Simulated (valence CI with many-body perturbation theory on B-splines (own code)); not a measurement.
## E1 transitions of Mc34+

Calculated by configuration interaction combined with many-body perturbation theory (CI+MBPT): three valence electrons over a frozen Dirac-Fock core [Xe] 4f14 5d10, a basis of 7 s, 7 p, 7 d, 7 f, 4 g, 2 h functions for each j, with the one-electron correlation potential Σ1, the two-electron term Σ2, the three-electron term Σ3, Breit, model QED; selected CI, second order for the rest, scaled by the run's own slope (own B-spline code, finite nucleus).

The last digits are not significant, and no measured levels were compared; by estimate large intervals hold to a few tenths of a per cent, small ones and those within an open d or f shell to about a per cent. Excitations out of the core, of the other parity, are not computed and may begin above about 173 eV (a cautious bound); beyond it only levels of the ground parity were kept, without lifetimes. The start configuration was taken from a lighter ion of the sequence.

Lines 1 to 50 of 578 in falling wavelength, among levels below 1392500 cm⁻¹, chosen from the strongest by gf and those to the six lowest levels. Wavelengths and rates use the calculated energies. Electric multipoles are in the length gauge, E1 and E2 with the static RPA response of the core. Weak lines are less certain than strong ones. Lines between different terms over intervals too small for the method are left out, as are lines whose strength nearly cancels.

Levels are named by their leading jj configuration (3d3/2^4 stands for four electrons in 3d with j = 3/2), which in mixed levels can hold well under half, so a name can repeat and another be missing. Letters in brackets count levels of one name in rising energy.

| λ vac (nm) | Upper | Lower | A (s⁻¹) | log gf | Branch % |
| --- | --- | --- | --- | --- | --- |
| 114.4 | (5f5/2^2 6s) J=7/2 | (5f5/2^2 5f7/2) J=5/2 [a] | 1.46e+02 | -6.64 | 0.4 |
| 102.7 | (5f5/2^2 6s) J=7/2 | (5f5/2^2 5f7/2) J=9/2 [a] | 4.01e+03 | -5.30 | 10.4 |
| 94.33 | (5f5/2^2 6s) J=3/2 | (5f5/2^2 5f7/2) J=5/2 [a] | 2.59e+03 | -5.86 | 0.4 |
| 92.70 | (5f5/2^2 6s) J=9/2 | (5f5/2^2 5f7/2) J=9/2 [a] | 2.37e+03 | -5.52 | 1.6 |
| 88.00 | (5f5/2^2 6s) J=5/2 | (5f5/2^2 5f7/2) J=5/2 [a] | 3.59e+04 | -4.60 | 3.0 |
| 80.91 | (5f5/2^2 6s) J=9/2 | (5f5/2^2 5f7/2) J=11/2 [a] | 3.81e+02 | -6.43 | 0.3 |
| 69.69 | (5f5/2^2 6s) J=7/2 | (5f5/2^3) J=5/2 | 2.05e+02 | -6.92 | 0.5 |
| 61.69 | (5f5/2^2 6s) J=3/2 | (5f5/2^3) J=5/2 | 2.70e+05 | -4.21 | 38.2 |
| 58.92 | (5f5/2^2 6s) J=5/2 | (5f5/2^3) J=5/2 | 3.89e+04 | -4.92 | 3.3 |
| 55.14 | (5f5/2^2 6s) J=3/2 | (5f5/2^3) J=3/2 | 4.29e+05 | -4.11 | 60.7 |
| 55.10 | (5f5/2 5f7/2 6s) J=7/2 [a] | (5f5/2^2 5f7/2) J=5/2 [a] | 1.01e+05 | -4.43 | 16.3 |
| 53.86 | (5f5/2 5f7/2 6s) J=11/2 [a] | (5f5/2^2 5f7/2) J=9/2 [a] | 9.98e+03 | -5.28 | 4.0 |
| 53.11 | (5f5/2 5f7/2 6s) J=9/2 [a] | (5f5/2^2 5f7/2) J=9/2 [a] | 6.03e+01 | -7.59 | 0.0 |
| 52.91 | (5f5/2^2 6s) J=5/2 | (5f5/2^3) J=3/2 | 1.08e+06 | -3.57 | 90.6 |
| 52.42 | (5f5/2 5f7/2 6s) J=5/2 [a] | (5f5/2^2 5f7/2) J=5/2 [a] | 7.80e+04 | -4.71 | 7.3 |
| 52.27 | (5f5/2^2 6s) J=7/2 | (5f5/2^3) J=9/2 | 3.32e+04 | -4.96 | 85.9 |
| 52.23 | (5f5/2 5f7/2 6s) J=7/2 [a] | (5f5/2^2 5f7/2) J=9/2 [a] | 6.11e+04 | -4.70 | 9.8 |
| 51.14 | (5f5/2 5f7/2 6s) J=7/2 [b] | (5f5/2^2 5f7/2) J=5/2 [a] | 1.22e+05 | -4.42 | 6.3 |
| 49.97 | (5f5/2 5f7/2 6s) J=9/2 [b] | (5f5/2^2 5f7/2) J=9/2 [a] | 1.68e+05 | -4.20 | 13.6 |
| 49.66 | (5f5/2 5f7/2 6s) J=11/2 [a] | (5f5/2^2 5f7/2) J=11/2 [a] | 6.12e+04 | -4.57 | 24.8 |
| 49.55 | (5f5/2^2 6s) J=9/2 | (5f5/2^3) J=9/2 | 1.42e+05 | -4.28 | 94.6 |
| 49.02 | (5f5/2 5f7/2 6s) J=9/2 [a] | (5f5/2^2 5f7/2) J=11/2 [a] | 9.27e+04 | -4.48 | 28.1 |
| 48.65 | (5f5/2 5f7/2 6s) J=7/2 [b] | (5f5/2^2 5f7/2) J=9/2 [a] | 4.01e+05 | -3.94 | 20.6 |
| 47.28 | (5f5/2 5f7/2 6s) J=3/2 [a] | (5f5/2^2 5f7/2) J=5/2 [a] | 1.56e+04 | -5.68 | 1.2 |
| 47.26 | (5f5/2 5f7/2 6s) J=5/2 [b] | (5f5/2^2 5f7/2) J=5/2 [a] | 2.12e+04 | -5.37 | 1.3 |
| 46.33 | (5f5/2 5f7/2 6s) J=9/2 [b] | (5f5/2^2 5f7/2) J=11/2 [a] | 4.72e+03 | -5.82 | 0.4 |
| 44.50 | (5f5/2 5f7/2 6s) J=3/2 [b] | (5f5/2^2 5f7/2) J=5/2 [a] | 6.08e+04 | -5.14 | 1.4 |
| 44.20 | (5f5/2 5f7/2 6s) J=11/2 [b] | (5f5/2^2 5f7/2) J=9/2 [a] | 1.99e+04 | -5.15 | 1.6 |
| 42.83 | (5f5/2^2 6s) J=1/2 | (5f5/2^3) J=3/2 | 1.12e+05 | -5.21 | 54.9 |
| 42.65 | (5f5/2 5f7/2 6s) J=13/2 | (5f5/2^2 5f7/2) J=11/2 [a] | 3.18e+04 | -4.92 | 3.7 |
| 42.09 | (5f5/2 5f7/2 6s) J=7/2 [a] | (5f5/2^3) J=5/2 | 5.89e+02 | -6.90 | 0.1 |
| 41.33 | (5f5/2 5f7/2 6s) J=11/2 [b] | (5f5/2^2 5f7/2) J=11/2 [a] | 3.55e+04 | -4.96 | 2.8 |
| 40.51 | (5f5/2 5f7/2 6s) J=5/2 [a] | (5f5/2^3) J=5/2 | 1.68e+04 | -5.60 | 1.6 |
| 39.74 | (5f5/2 5f7/2 6s) J=7/2 [b] | (5f5/2^3) J=5/2 | 1.10e+05 | -4.68 | 5.7 |
| 37.58 | (5f5/2 5f7/2 6s) J=5/2 [a] | (5f5/2^3) J=3/2 | 3.21e+05 | -4.39 | 29.9 |
| 37.37 | (5f5/2 5f7/2 6s) J=3/2 [a] | (5f5/2^3) J=5/2 | 5.24e+05 | -4.36 | 40.4 |
| 37.36 | (5f5/2 5f7/2 6s) J=5/2 [b] | (5f5/2^3) J=5/2 | 1.12e+05 | -4.85 | 6.8 |
| 35.77 | (5f5/2 5f7/2 6s) J=11/2 [a] | (5f5/2^3) J=9/2 | 2.02e+04 | -5.33 | 8.2 |
| 35.61 | (5f5/2 5f7/2 6s) J=3/2 [b] | (5f5/2^3) J=5/2 | 7.20e+05 | -4.26 | 16.3 |
| 35.43 | (5f5/2 5f7/2 6s) J=9/2 [a] | (5f5/2^3) J=9/2 | 7.66e+03 | -5.84 | 2.3 |
| 35.28 | (5f7/2^2 6s) J=9/2 | (5f5/2^2 5f7/2) J=9/2 [a] | 2.90e+05 | -4.27 | 28.5 |
| 35.05 | (5f7/2^2 6s) J=7/2 | (5f5/2^2 5f7/2) J=5/2 [a] | 4.62e+04 | -5.17 | 1.9 |
| 35.04 | (5f5/2 5f7/2 6s) J=7/2 [a] | (5f5/2^3) J=9/2 | 2.43e+05 | -4.45 | 39.1 |
| 34.86 | (5f5/2 5f7/2 6s) J=3/2 [a] | (5f5/2^3) J=3/2 | 3.88e+04 | -5.55 | 3.0 |
| 34.85 | (5f5/2 5f7/2 6s) J=5/2 [b] | (5f5/2^3) J=3/2 | 2.04e+03 | -6.65 | 0.1 |
| 34.01 | (5f5/2 5f7/2 6s) J=9/2 [b] | (5f5/2^3) J=9/2 | 7.54e+05 | -3.88 | 61.1 |
| 33.95 | (5f7/2^2 6s) J=11/2 | (5f5/2^2 5f7/2) J=9/2 [a] | 1.06e+04 | -5.66 | 0.4 |
| 33.86 | (5f7/2^2 6s) J=7/2 | (5f5/2^2 5f7/2) J=9/2 [a] | 9.01e+05 | -3.91 | 37.2 |
| 33.66 | (5f7/2^2 6s) J=13/2 | (5f5/2^2 5f7/2) J=11/2 [a] | 2.18e+03 | -6.29 | 0.2 |
| 33.42 | (5f7/2^2 6s) J=9/2 | (5f5/2^2 5f7/2) J=11/2 [a] | 2.24e+04 | -5.43 | 2.2 |

Time and hardware: the run behind this needed 96 s of wall time on one thread of Intel Xeon at 2.3 GHz. The host was shared, so the time is rough.
